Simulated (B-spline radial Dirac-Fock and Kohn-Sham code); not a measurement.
## Levels of muonic ²¹³Fr

Nucleus: ²¹³Fr, Fermi distribution (skin thickness 2.3 fm), rms radius 5.5977 fm (measured, Angeli and Marinova 2013).

Input of the calculation (task.json; shells as n, l, electrons):

```json
{"items": [{
  "Z": 87,
  "q": 0,
  "cfg": [[1, 0, 2], [2, 0, 2], [2, 1, 6], [3, 0, 2], [3, 1, 6], [3, 2, 10], [4, 0, 2], [4, 1, 6], [4, 2, 10], [4, 3, 14], [5, 0, 2], [5, 1, 6], [5, 2, 10], [6, 0, 2], [6, 1, 6], [7, 0, 1]],
  "A": 213,
  "rrms": 5.5977,
  "do": "muonic",
  "nuclei": [[213, 212.996184, 5.5977, "measured", "fermi"]]
}]}
```

Command: `python xray2_run.py task.json out`

Level of theory: the Dirac equation of a negative muon with reduced mass in the field of a spherical finite nucleus, with the Uehling potential to all orders; nuclear polarisation, deformation, hyperfine structure, self-energy, higher-order vacuum polarisation, relativistic recoil and electron screening are left out; a radial finite-basis atomic code.

```tsv
level	binding (keV)	point nucleus, no QED (keV)	vacuum polarisation (keV)	⟨r⟩ (fm)
1s1/2	11460	24010	71.919	8.0
2s1/2	3974	6184	21.527	23.3
2p1/2	5383	6184	36.447	14.6
2p3/2	5172	5462	33.629	15.4
3s1/2	1962	2664	8.509	47.5
3p1/2	2398	2664	12.273	36.2
3p3/2	2344	2449	11.691	37.1
3d3/2	2454	2449	12.367	29.3
3d5/2	2401	2392	11.527	30.3
4d3/2	1376	1374	5.380	59.2
4d5/2	1354	1350	5.067	60.4
4f5/2	1355	1350	4.475	51.5
4f7/2	1343	1339	4.334	52.2
```

Task: By how much does the finite nuclear size lower the 1s binding energy?

Result: By 12620 keV, 52.57 % of the point-nucleus value (point value plus vacuum polarisation less the binding energy). The 1s orbit has ⟨r⟩ = 8.0 fm.
